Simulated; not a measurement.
The einsteinium ion Es+, 98 electrons, occupied as [Rn] 5f11 7s1. Calculated with a radial shooting solver on a logarithmic mesh with Libxc functionals: Dirac Kohn-Sham, PBEsol, spin-unpolarised, spherical densities, finite nucleus; open shells fill j = l - 1/2 first; Fermi nuclear charge, rms radius 5.85 fm (estimated from 0.836 A^(1/3) + 0.57 fm). Some entries of the table are withheld. Estimate them.

orbital,occ.,eigenvalue (eV),<r> (bohr)
1s1/2,2,(1),0.01221
2s1/2,2,(2),0.05033
2p1/2,2,-25786.65,0.04025
2p3/2,4,-20240.52,0.05149
3s1/2,2,-6880.066,(3)
3p1/2,2,-6485.007,0.1229
3p3/2,4,-5182.809,0.1430
3d3/2,4,(4),0.1227
3d5/2,6,(5),0.1285
4s1/2,2,-1828.459,0.2840
4p1/2,2,-1644.552,0.2809
4p3/2,4,-1292.596,0.3194
4d3/2,4,-1001.035,(6)
4d5/2,6,-938.1837,(7)
4f5/2,6,-553.8648,0.3076
4f7/2,8,-536.5197,0.3129
5s1/2,2,-422.5005,0.5786
5p1/2,2,-346.8099,0.5963
5p3/2,4,-256.3304,0.6776
5d3/2,4,-145.3086,0.7429
5d5/2,6,-131.9015,0.7710
6s1/2,2,-64.3189,1.281
6p1/2,2,-41.9870,1.431
6p3/2,4,-28.2266,1.713
5f5/2,6,-12.0132,1.137
5f7/2,5,-10.2332,1.184
7s1/2,1,-9.4402,3.527

Answer. 
(1) 1s1/2 eigenvalue (eV): -138550.4
(2) 2s1/2 eigenvalue (eV): -26631.01
(3) 3s1/2 <r> (bohr): 0.1315
(4) 3d3/2 eigenvalue (eV): -4557.828
(5) 3d5/2 eigenvalue (eV): -4305.565
(6) 4d3/2 <r> (bohr): 0.3133
(7) 4d5/2 <r> (bohr): 0.3244

The run behind this took 0.25 s of wall time on one thread (processor not recorded).
